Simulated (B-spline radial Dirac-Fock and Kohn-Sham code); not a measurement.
Level of theory: Dirac-Fock (average of configuration) total-energy differences with a finite nucleus, the Breit interaction including its frequency dependence, and self-energy and vacuum-polarisation corrections; a radial B-spline solver. Free neutral atoms.

Question: Order these X-ray lines by photon energy, lowest first.
A. In Lβ4
B. Mo Lγ2
C. Tc Lγ5
D. La Lα2
E. Cr Kβ1
F. Rn Mα1

Answer: F (2663.5 eV), C (2720.9 eV), B (2833.4 eV), A (3538.8 eV), D (4633.7 eV), E (5943.7 eV).

Values without a named source are computed, but for edge energies of neutral atoms, which are taken from tables.
